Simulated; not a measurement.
A made-up structure of CH$_{4}$BOSi (charge -1), closed shell:

```
8
angstrom
O 2.4176 -1.3475 -0.5531
C 1.6908 -0.5473 -0.0750
B -1.0505 0.1348 -0.1153
Si 0.7892 0.3981 0.4806
H 1.2485 1.4042 1.3713
H -1.5562 1.0022 -0.6760
H -1.1728 -0.7502 -0.8394
H -1.8444 -0.0755 0.6898
```

It is relaxed with PBE-D4/def2-SVPD and then PBE0-D4/def2-TZVPD. Atoms count as bonded within 1.22 times the sum of their covalent radii (H–H: 0.88 Å). The end point is not checked to be a true minimum.

Task: Does its bonding change? (Judge from chemistry; the calculation decides.)

Result: By the calculation: No: no bond forms or breaks.

Where it ends: The first stage lowers the energy by 3.73 eV in 22 steps. It ends as CH₄BOSi ([BH3][SiH][C][O]), total charge -1:
| atom | x (Å) | y (Å) | z (Å) |
| --- | --- | --- | --- |
| O1 | 2.5795 | -1.5418 | -0.0862 |
| C2 | 1.8302 | -0.6603 | 0.0264 |
| B3 | -1.2275 | 0.1581 | -0.1809 |
| Si4 | 0.7469 | 0.7719 | -0.0708 |
| H5 | 1.2760 | 1.2492 | 1.2729 |
| H6 | -1.8310 | 1.2012 | -0.3954 |
| H7 | -1.2871 | -0.5879 | -1.1462 |
| H8 | -1.5646 | -0.3716 | 0.8632 |

Labels in which every atom is bracketed show which atoms are joined, not bond orders.

For scale, one of the runs: PBE0-D4/def2-TZVPD relaxation, 193 basis functions, launched by `dft run in.yaml --threads 2 --pin off --events-out ev --progress --plain --max-ram 4352MiB`. Hardware: 2 CPU threads of an Arm Neoverse V2, shared host. Wall time about 61 s.
